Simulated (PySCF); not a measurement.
Spectra and structures to be paired. Level of theory: TDDFT CAM-B3LYP/def2-SVPD, vertical, gas phase, core orbitals frozen in the response (PySCF). Geometries: GFN2-xTB; one conformer of each isolated species. Triplets are in the Tamm–Dancoff approximation.

A. `C/C=C/[C@H](C)C(F)F`
B. `CC([SiH2]OC=O)=C(F)F`
C. `O=C1[C@@H](F)CS[C@@H]1F`
D. `Cc1pcc(C#N)cp1`
E. `C(=C(C)[SiH2]O)(F)F`

Lowest singlet levels (six at most, fewer where fewer were computed) with oscillator strengths:

1. 172 nm (f 0.032); 170 nm (f 0.473); 164 nm (f 0.001); 155 nm (f 0.030); 150 nm (f 0.005); 148 nm (f 0.017); T1 4.46 eV
2. 214 nm (f 0.001); 181 nm (f 0.028); 180 nm (f 0.004); 173 nm (f 0.240); 168 nm (f 0.075); 157 nm (f 0.018); T1 4.42 eV
3. 185 nm (f 0.006); 178 nm (f 0.003); 168 nm (f 0.349); 164 nm (f 0.002); 158 nm (f 0.004); 155 nm (f 0.023); T1 4.51 eV
4. 306 nm (f 0.000); 296 nm (f 0.018); 294 nm (f 0.000); 269 nm (f 0.007); 240 nm (f 0.471); 237 nm (f 0.306); T1 2.80 eV
5. 294 nm (f 0.003); 239 nm (f 0.023); 204 nm (f 0.022); 183 nm (f 0.003); 174 nm (f 0.011); 172 nm (f 0.038); T1 3.63 eV

Question: Which spectrum belongs to which structure?

Answer: 1 = A, 2 = B, 3 = E, 4 = D, 5 = C.
- A: S1 at 7.20 eV, HOMO→LUMO+1 (88%); Löwdin shares by element: HOMO carbon 80% or more (atoms not listed hold the other 20%); LUMO carbon 65% or more (atoms not listed hold the other 35%); HOMO -8.78 and LUMO 1.28 eV.
- B: S1 at 5.81 eV, HOMO-1→LUMO (81%), HOMO-1→LUMO+3 (8%); S1 has the pattern of n→π* at C=O; HOMO -9.03 and LUMO 0.57 eV.
- C: S1 at 4.22 eV, HOMO-1→LUMO (61%), HOMO→LUMO (31%); Löwdin shares by element: HOMO sulfur 59%, carbon 16% or more, oxygen 9% (atoms not listed hold the other 15%); LUMO carbon 37% or more, oxygen 30%, sulfur 14% (atoms not listed hold the other 19%); HOMO -9.03 and LUMO -0.65 eV.
- D: S1 at 4.05 eV, HOMO→LUMO (52%), HOMO-1→LUMO+1 (47%); Löwdin shares by element: HOMO (one of a set within 0.03 eV) carbon 39% or more, phosphorus 24% (atoms not listed hold the other 37%); LUMO phosphorus 42%, carbon 35% or more (atoms not listed hold the other 23%); HOMO -8.97 and LUMO -1.59 eV; point group Cs, 2 of its 6 listed states under f = 0.0005.
- E: S1 at 6.70 eV, HOMO→LUMO (91%); Löwdin shares by element: HOMO carbon 60% or more, fluorine 19% (atoms not listed hold the other 20%); LUMO silicon 30%, oxygen 19%, carbon 12% or more, fluorine 9% or more (atoms not listed hold the other 30%); HOMO -8.95 and LUMO 0.76 eV.

Timing: 5 timed runs behind this (TDDFT CAM-B3LYP/def2-SVPD; inputs of 12 to 18 atoms) took 41 s to 2.7 min of wall time each (median 1.8 min), on one thread of Arm Neoverse V2 (where recorded). Some hosts were shared with other jobs, which can slow a run.
